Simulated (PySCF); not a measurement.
C₃H₆GeO, SMILES C#CC[O][GeH3]. Atoms are numbered in the order given.

```xyz
11

C      0.3181     3.6990     0.0000
C     -0.1084     2.5635     0.0000
C     -0.6431     1.1996     0.0000
O      0.4163     0.2594     0.0000
Ge     0.0404    -1.4953     0.0000
H      0.7019     4.7015     0.0000
H     -1.2932     1.0752    -0.8901
H     -1.2932     1.0752     0.8901
H      1.4131    -2.1713     0.0000
H     -0.7762    -1.8395    -1.2628
H     -0.7762    -1.8395     1.2628
```
Charge 0, spin multiplicity 1.

Coordinates come from a TPSSh-D3(BJ)/def2-SVP optimisation. This is a generated structure with no PubChem entry under its InChIKey; it may be hypothetical. The values are those of a single conformer.

Two levels are set side by side: PBE/pcSseg-1 (PySCF) and PBE0/pcSseg-1 (PySCF). GIAO shifts against GeH4 (⁷³Ge), H2O (¹⁷O), TMS (¹H), TMS (¹³C) at the same level; non-relativistic, no solvent, atoms listed together averaged. Differences are taken from unrounded values.

```json
[
 {"quantity": "δ(¹³C) of C1 (ppm)", "PBE0": "82.1"},
 {"quantity": "δ(¹³C) of C2 (ppm)", "PBE0": "87.0"},
 {"quantity": "δ(¹³C) of C3 (ppm)", "PBE0": "60.7"},
 {"quantity": "δ(¹⁷O) of O4 (ppm)", "PBE0": "9.9"},
 {"quantity": "δ(⁷³Ge) of Ge5 (ppm)", "PBE0": "256.9"},
 {"quantity": "δ(¹H) of H6 (ppm)", "PBE0": "2.56"},
 {"quantity": "δ(¹H) of H7, H8 (ppm)", "PBE0": "4.53"},
 {"quantity": "δ(¹H) of H9, H10, H11 (ppm)", "PBE0": "5.22"}
]
```

**Question.** What does PBE give, and how far is it from PBE0? (An estimate is asked for; the answer gives what the named calculation found.)

**Answer.** 
| quantity | PBE | PBE minus PBE0 |
|---|---|---|
| δ(¹³C) of C1 (ppm) | 79.2 | -2.8 |
| δ(¹³C) of C2 (ppm) | 86.5 | -0.5 |
| δ(¹³C) of C3 (ppm) | 64.1 | 3.4 |
| δ(¹⁷O) of O4 (ppm) | 26.9 | 17.0 |
| δ(⁷³Ge) of Ge5 (ppm) | 277.8 | 20.9 |
| δ(¹H) of H6 (ppm) | 2.41 | -0.15 |
| δ(¹H) of H7, H8 (ppm) | 4.79 | 0.27 |
| δ(¹H) of H9, H10, H11 (ppm) | 5.38 | 0.16 |

Rough cost on one machine, each run with all the roots and properties that it gave: PBE0 against PBE within a factor of 2.
